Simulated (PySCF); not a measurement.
# Frontier levels across methods

C4H3NO2S.
Structure used (PBE0-D3(BJ)/def2-SVP), in Å, numbered top down from 1:
```xyz
11
C4H3NO2S angstrom
O      2.4305    1.4727   -0.7981
N      2.0089    0.3488   -0.6134
O      2.6365   -0.6782   -0.7465
C      0.6376    0.2338   -0.2030
C     -0.0356   -0.9279    0.0781
C     -1.3751   -0.6589    0.4495
C     -1.6621    0.6865    0.4317
S     -0.3224    1.6494   -0.0252
H      0.4360   -1.9077    0.0133
H     -2.1029   -1.4247    0.7190
H     -2.6114    1.1657    0.6703
```

Basis pcSseg-1 throughout (PySCF), one geometry. Geometry: PBE0-D3(BJ)/def2-SVP; no solvent, vibrations or thermal averaging.

Q: How do the orbital energies, the gap and the dipole change with the method?

A: 
| method | kind | HOMO (eV) | LUMO (eV) | gap (eV) | μ (D) | SCF cycles |
| --- | --- | --- | --- | --- | --- | --- |
| KT2 | GGA | -6.85 | -3.43 | 3.42 | 4.58 | 18 |
| BP86 | GGA | -6.96 | -3.57 | 3.39 | 4.60 | 17 |
| LDA | LDA | -7.08 | -3.72 | 3.36 | 4.68 | 17 |
| B97-2 | global hybrid | -7.69 | -2.75 | 4.94 | 4.82 | 15 |
| mPW1PW91 | global hybrid | -7.97 | -2.73 | 5.23 | 4.84 | 16 |
| BHandHLYP | global hybrid | -8.81 | -1.75 | 7.07 | 5.09 | 15 |

The HOMO spans 1.97 eV, from KT2 down to BHandHLYP, and the gap runs from 3.36 eV (LDA) to 7.07 eV (BHandHLYP). Over the methods KT2 (0 %), BP86 (0 %), LDA (0 %), B97-2 (21 %), mPW1PW91 (25 %), BHandHLYP (50 %), a straight line through the gap against the share of exact exchange rises by 0.74 eV for each 10 % (correlation coefficient 1.000). The dipole ranges from 4.58 D (KT2) to 5.09 D (BHandHLYP). This basis has no diffuse functions.

Wall times with 11 atoms in the input: B97-2/pcSseg-1 NMR shielding, 13 s; BHandHLYP/pcSseg-1 NMR shielding, 13 s; mPW1PW91/pcSseg-1 NMR shielding, 14 s; LDA/pcSseg-1 NMR shielding, 17 s; KT2/pcSseg-1 NMR shielding, 20 s; BP86/pcSseg-1 NMR shielding, 20 s. They ran on one thread of Arm Neoverse V2. The times give a sense of scale, and aren't a controlled comparison. The hosts were shared with other jobs, which can slow a run.
